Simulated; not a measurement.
Two members of one family (Oligo(3-methylthiophene), aryl ends), computed with an electronic-structure code in the gas phase. Binding counts from free atoms in the multiplicity of their measured ground term, without zero-point energy. The structures are stationary points that may keep the symmetry of their start.

First: COc1ccc(-c2cc(C)c(-c3cc(C)c(-c4cc(C)c(-c5cc(C)c(-c6ccc(C(F)=C(F)F)cc6)s5)s4)s3)s2)cc1 (singlet, charge 0, PBE-D4/def2-SVP geometry).

```xyz
70

C    -6.749    1.091   12.103
O    -6.861    1.657   10.812
C    -6.013    1.228    9.840
C    -6.169    1.823    8.569
C    -5.349    1.446    7.510
C    -4.332    0.468    7.668
C    -3.470    0.069    6.558
C    -2.614   -1.023    6.455
C    -1.910   -1.120    5.223
C    -0.946   -2.230    4.912
C    -2.237   -0.071    4.347
C    -1.784    0.217    3.011
C    -2.217    1.238    2.160
C    -1.576    1.281    0.897
C    -1.905    2.300   -0.156
C    -0.613    0.265    0.758
C     0.259   -0.063   -0.338
C     1.238   -1.061   -0.385
C     1.940   -1.156   -1.614
C     3.029   -2.160   -1.861
C     1.492   -0.209   -2.552
C     1.902    0.040   -3.911
C     1.312    0.904   -4.838
C     1.954    0.953   -6.105
C     1.427    1.786   -7.242
C     3.068    0.103   -6.165
C     3.986   -0.183   -7.265
C     4.604   -1.455   -7.390
C     5.486   -1.748   -8.429
C     5.796   -0.772   -9.409
C     6.701   -1.006  -10.531
F     6.883    0.039  -11.376
C     7.391   -2.130  -10.854
F     8.185   -2.221  -11.906
F     7.356   -3.260  -10.159
C     5.193    0.502   -9.288
C     4.316    0.790   -8.240
S     3.296   -0.731   -4.640
S     0.217    0.786   -1.872
S    -0.537   -0.722    2.208
S    -3.401    1.013    5.089
C    -4.187   -0.112    8.948
C    -5.010    0.252   10.022
H    -7.525    1.574   12.726
H    -6.927   -0.009   12.092
H    -5.750    1.284   12.556
H    -6.957    2.579    8.440
H    -5.503    1.912    6.523
H    -2.504   -1.769    7.255
H    -0.911   -2.961    5.742
H     0.085   -1.849    4.753
H    -1.229   -2.777    3.988
H    -3.001    1.951    2.453
H    -2.668    3.012    0.211
H    -2.301    1.826   -1.079
H    -1.010    2.885   -0.457
H     1.447   -1.721    0.469
H     3.124   -2.855   -1.005
H     4.016   -1.670   -2.009
H     2.835   -2.763   -2.773
H     0.405    1.480   -4.607
H     0.344    1.976   -7.115
H     1.578    1.289   -8.221
H     1.927    2.777   -7.297
H     4.361   -2.243   -6.660
H     5.931   -2.749   -8.482
H     5.433    1.280  -10.025
H     3.903    1.804   -8.161
H    -3.398   -0.858    9.121
H    -4.855   -0.224   10.999
```

```tsv
level	HOMO (eV)	LUMO (eV)	gap (eV)	binding per atom (eV)
PBE-D4/def2-SVP	-4.23	-2.63	1.60	5.30
PBE-D4/def2-TZVP	-4.29	-2.72	1.56	5.22
PBE0-D4/def2-SVP	-4.99	-2.16	2.83	5.17
PBE0-D4/def2-TZVP	-4.97	-2.19	2.78	5.09
```

Second: C45H35F3OS6 (singlet, charge 0, PBE-D4/def2-SVP geometry).

```xyz
90

C    -4.921   13.891    8.975
O    -5.367   12.771    8.235
C    -4.438   11.960    7.663
C    -4.936   10.860    6.930
C    -4.060    9.976    6.307
C    -2.653   10.140    6.389
C    -1.731    9.216    5.736
C    -0.359    9.337    5.530
C     0.246    8.244    4.851
C     1.711    8.187    4.527
C    -0.689    7.246    4.521
C    -0.525    5.991    3.837
C    -1.512    5.055    3.512
C    -1.046    3.902    2.834
C    -1.950    2.783    2.399
C     0.344    3.938    2.622
C     1.224    2.999    1.976
C     2.604    3.111    1.782
C     3.206    2.024    1.102
C     4.670    1.969    0.771
C     2.267    1.034    0.757
C     2.452   -0.202    0.041
C     3.616   -0.934   -0.212
C     3.416   -2.128   -0.956
C     4.537   -3.057   -1.327
C     2.064   -2.333   -1.283
C     1.420   -3.399   -2.004
C     0.052   -3.569   -2.238
C    -0.289   -4.716   -2.995
C    -1.704   -5.074   -3.351
C     0.844   -5.465   -3.362
C     0.965   -6.687   -4.114
C     2.123   -7.428   -4.366
C     1.932   -8.589   -5.162
C     3.058   -9.531   -5.494
C     0.590   -8.757   -5.535
C    -0.054   -9.809   -6.319
C    -1.404  -10.176   -6.082
C    -2.034  -11.167   -6.831
C    -1.345  -11.852   -7.861
C    -2.061  -12.887   -8.604
F    -3.356  -13.079   -8.255
C    -1.609  -13.692   -9.599
F    -2.359  -14.599  -10.202
F    -0.373  -13.667  -10.084
C     0.001  -11.488   -8.113
C     0.624  -10.490   -7.363
S    -0.400   -7.464   -4.891
S     2.309   -4.711   -2.758
S     1.074   -1.015   -0.676
S     0.663    1.479    1.304
S     1.035    5.412    3.279
S    -2.292    7.697    5.076
C    -2.174   11.243    7.132
C    -3.042   12.145    7.760
H    -4.332   14.598    8.347
H    -4.299   13.590    9.849
H    -5.828   14.407    9.342
H    -6.026   10.730    6.861
H    -4.475    9.136    5.727
H     0.214   10.219    5.848
H     1.891    8.091    3.436
H     2.225    9.104    4.875
H     2.208    7.318    5.009
H    -2.570    5.209    3.765
H    -1.914    2.627    1.300
H    -2.999    2.997    2.676
H    -1.666    1.817    2.867
H     3.175    3.987    2.123
H     5.145    2.957    0.927
H     4.839    1.666   -0.282
H     5.212    1.238    1.410
H     4.603   -0.636    0.160
H     4.654   -3.143   -2.430
H     4.367   -4.086   -0.945
H     5.498   -2.696   -0.915
H    -0.700   -2.864   -1.854
H    -1.871   -5.056   -4.448
H    -1.970   -6.095   -3.006
H    -2.416   -4.363   -2.890
H     3.103   -7.140   -3.959
H     2.720  -10.586   -5.517
H     3.509   -9.308   -6.485
H     3.869   -9.445   -4.745
H    -1.961   -9.681   -5.272
H    -3.078  -11.431   -6.617
H     0.567  -11.979   -8.914
H     1.653  -10.207   -7.619
H    -1.091   11.399    7.238
H    -2.620   12.984    8.327
```

Q: Estimate the same table for the second.

A: 
| level | HOMO (eV) | LUMO (eV) | gap (eV) | binding per atom (eV) |
| --- | --- | --- | --- | --- |
| PBE-D4/def2-SVP | -4.14 | -2.72 | 1.42 | 5.29 |
| PBE-D4/def2-TZVP | -4.19 | -2.81 | 1.38 | 5.21 |
| PBE0-D4/def2-SVP | -4.87 | -2.28 | 2.60 | 5.16 |
| PBE0-D4/def2-TZVP | -4.85 | -2.31 | 2.54 | 5.08 |

Wall times with 70 to 90 atoms in the input: PBE-D4/def2-SVP single point (5 runs), 3.7 to 13 s each; PBE0-D4/def2-SVP single point (5 runs), 7 to 15 s each; PBE-D4/def2-TZVP single point (5 runs), 7.5 to 30 s each; PBE0-D4/def2-TZVP single point (5 runs), 8.5 to 81 s each; PBE-D4/def2-SVP relaxation (2 runs), 2.1 to 2.4 min each. They ran on one NVIDIA H100 GPU, with 4 to 11 threads of AMD EPYC 7R13. Launch command of the longest: `dft run in.yaml --threads 11 --pin off --events-out ev --progress --plain --max-ram 174080MiB --backend cuda --devices 0, --max-vram 75GiB`. The times give a sense of scale, and aren't a controlled comparison. The hosts and some GPUs were shared, and the program was a development build.
